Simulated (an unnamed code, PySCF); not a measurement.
Ga(H)(OH)2(OH2) (GaH₅O₃), SMILES O.[OH][GaH][OH] (of its parts, which are bonded in the computed structure), neutral, multiplicity 1.

Coordinates come from a PBE0-D3(BJ)/def2-SVP optimisation. The structure was generated by enumeration; whether it is a known compound was not checked. Other conformers were not sampled.

Vertical ionisation energy (IE) and electron affinity (EA) in eV. Rows of orbital energies are one-electron estimates. Where ΔSCF, EOM or ADC give a negative EA the extra electron is unbound and the value depends on the basis.

```tsv
level	IE	EA
−ε(HOMO), −ε(LUMO), B3LYP/def2-TZVP (PySCF)	7.97	0.08
−ε(HOMO), −ε(LUMO), PBE/def2-TZVP (PySCF)	6.55	0.61
ΔSCF, PBE0/def2-SVPD (unnamed code), final states of multiplicity 2 and 2	10.51	-0.85
ΔSCF, PBE/def2-SVPD (unnamed code), final states of multiplicity 2 and 2	10.00	-0.66
```

Task: What vertical singlet–triplet gap does ΔSCF give with PBE0/def2-SVPD (unnamed code) and with PBE/def2-SVPD (unnamed code)? (An estimate is asked for; the answer gives what the named calculation found.)

Result: 6.57 and 5.88 eV (triplet above singlet where positive).
